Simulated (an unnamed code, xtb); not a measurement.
One start, two levels: H8O2Si3 (intended: SMILES O[SiH2][SiH2][SiH2]O), force-field geometry of the drawing.

```xyz
13

O     -0.0224    -1.3856     2.8436
Si    -0.5976    -1.0371     1.2649
Si     0.8685     0.2722     0.2067
Si     0.0982     0.7160    -1.8411
O     -1.4315     1.4850    -1.7231
H      0.7971    -1.9223     2.6983
H     -1.8900    -0.3419     1.3550
H     -0.7660    -2.2889     0.5118
H      2.1631    -0.4176     0.1086
H      1.0304     1.5288     0.9526
H     -0.0445    -0.5428    -2.5872
H      1.0429     1.5992    -2.5408
H     -1.2483     2.3351    -1.2494
```
Charge 0, spin multiplicity 1.

With GFN2-xTB (xtb) the first stationary point (very flat minimum (lowest mode 15 cm⁻¹; its symmetry is not resolved)) lies 14.6 kcal/mol below the start; the intended bonds are there; point group C1.

Task: What does PBE0/def2-TZVP, restricted as run in the unnamed code give from the same start?

Result: The same connectivity: the first stationary point (minimum) lies 9.82 kcal/mol below the start; the intended bonds are there; point group C1.
Bonds (Å): O1–Si2 1.654, O1–H6 0.958, Si2–Si3 2.349, Si2–H7 1.484, Si2–H8 1.492, Si3–Si4 2.351, Si3–H9 1.495, Si3–H10 1.493, Si4–O5 1.654, Si4–H11 1.484, Si4–H12 1.492, O5–H13 0.958; angles (°): Si2–O1–H6 117.5, O1–Si2–Si3 113.3, O1–Si2–H7 105.3, O1–Si2–H8 111.2, Si3–Si2–H7 110.3, Si3–Si2–H8 108.1, H7–Si2–H8 108.6, Si2–Si3–Si4 112.3, Si2–Si3–H9 109.5, Si2–Si3–H10 110.0, Si4–Si3–H9 108.2, Si4–Si3–H10 109.4, H9–Si3–H10 107.2, Si3–Si4–O5 112.3 (the first ones only). PBE0: Another start of this set ends 3.54 kcal/mol lower at this level (same bonds; that end against this one: sorted bond angles differing by up to 8°; O–Si–Si–Si torsions 30/42° against 59/179°; C1). Bonds are judged by distance (1.2 times the sum of covalent radii, 1.32 for bridging hydrogen, 1.5 where pieces are held stiffly; atoms across a flat four-ring of two O, N, S or halogen bridges, and doubly bridged s-block atoms, are not joined).
